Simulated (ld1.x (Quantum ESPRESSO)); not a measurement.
Results of a calculation; reference values are marked as such.
## A failed generation for americium (Am)

Input:

```
&input
   title='Am', zed=95., rel=1, dft='PZ', iswitch=3,
   config='[Rn] 5f7 6d0.5 7s1.5 7p0',
   nld=4, rlderiv=4.55, eminld=-6.0, emaxld=5.0, deld=0.02
 /
 &inputp
   pseudotype=2, tm=.true., lloc=0,
   nlcc=.false.,
   file_pseudopw='Am.UPF', file_wfcaegen='ae.wfc', file_wfcncgen='nc.wfc', file_beta='beta', file_chi='chi'
 /
4
6P  2  1   6.00   0.00  1.80  1.80  0.0
6D  3  2   0.50   0.00  4.20  4.20  0.0
5F  4  3   7.00   0.00  0.95  0.95  0.0
6S  1  0   2.00   0.00  2.16  2.16  0.0
 &test
   configts(1)='5f7 6s2 6p6 6d0.5 7s1.5 7p0'
 /
```

```bash
ld1.x < Am.in > Am.out
```

End of the output:

```

     [... 2 repeated lines left out ...]
       (This warning will only be printed once per wavefunction)

 %%%%%%%%%%%%%%%%%%%%%%%%%%%%%%%%%%%%%%%%%%%%%%%%%%%%%%%%%%%%%%%%%%%%%%%%%%%%%%
     Error in routine run_pseudo (1):
     Errors in PS-KS equation
 %%%%%%%%%%%%%%%%%%%%%%%%%%%%%%%%%%%%%%%%%%%%%%%%%%%%%%%%%%%%%%%%%%%%%%%%%%%%%%

     stopping ...
```

Problem. Why did it fail, and what change makes it run?

Solution. The run stopped because the pseudo-atom solver did not find the valence states with the expected number of nodes, which is the usual sign of a ghost state. A run that differs only in the following succeeds: wave 6s (bound): rc 2.16 bohr becomes 6s (bound): rc 1.45 bohr. This is one of several that fit.

Time and hardware: of two timed runs behind this (1 unconverged or failed), the shorter lasted 1.8 s of wall time and the longer 6.1 s, on one thread (processor not recorded). The version of Quantum ESPRESSO was 7.5.
